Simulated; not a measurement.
Exchange energies: the exact (Fock) value of the Kohn-Sham orbitals and density-functional approximations, in hartree. Species: B4+ 1s1; Ca [Ar] 4s2; Cr14+ [Ne]; Os72+ [He] 2s2. All-electron calculation, non-relativistic Kohn-Sham, exchange-only PBE, spin-polarised, spherical densities, point nucleus. Program: a radial shooting solver on a logarithmic mesh with Libxc functionals. Every spin shell is full or empty, so the densities are truly spherical. Functionals are evaluated on that one density, not self-consistently.

functional	B4+	Ca	Cr14+	Os72+
exact	-1.55604	-35.1658	-36.7134	-61.6600
LDA	-1.3353	-32.578	-33.660	-54.041
B88	-1.5437	-35.174	-36.607	-61.613
PBE	-1.5249	-34.997	-36.368	-61.115
PW86	-1.5520	-35.326	-36.718	-62.131
WC	-1.4943	-34.669	-36.004	-59.896
AM05	-1.3852	-32.867	-34.081	-55.628
B86b	-1.5396	-35.206	-36.601	-61.640
G96	-1.5507	-35.210	-36.690	-61.653
APBE	-1.5488	-35.377	-36.773	-62.061
revTPSS	-1.5566	-34.974	-36.443	-61.875
SCAN	-1.5568	-35.262	-36.810	-61.367
MS2	-1.5570	-35.170	-36.650	-61.993
Tao-Mo	-1.5570	-35.088	-36.528	-62.111
TASK	-1.5567	-34.084	-35.879	-59.477
MVS	-1.5568	-35.092	-36.613	-61.151

Run times: 4 timed runs behind this took 0.04 to 0.12 s of wall time each, on one thread (processor not recorded).
